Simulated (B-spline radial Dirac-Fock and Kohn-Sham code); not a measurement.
X-ray lines that fill the 3d5/2 vacancy in Po

System: the Po atom, configuration 1s2 2s2 2p6 3s2 3p6 3d10 4s2 4p6 4d10 4f14 5s2 5p6 5d10 6s2 6p4.

Calculated with a radial atomic solver, using one-electron (LDA, Dirac) transition rates at Dirac-Fock energies.

```
 line  multipole  energy (eV)  rate (s⁻¹)  share (%)
M5-N3         E1       1959.8    4.12e+12       2.99
M5-N6         E1       2497.6    6.45e+12       4.69
M5-N7         E1       2503.3    1.26e+14       91.7
M5-O3         E1            –    8.15e+11      0.592
M5-P3         E1       2680.7    5.93e+10     0.0431
```

The listed lines hold 100.0 % of the radiative rate. A dash stands for an energy that rests on an unreliable hole state. The radiative width is 0.0906 eV in the length form and 0.0909 eV in the velocity form; the two differ because the transition energies are not eigenvalue differences of the potential that gave the orbitals.
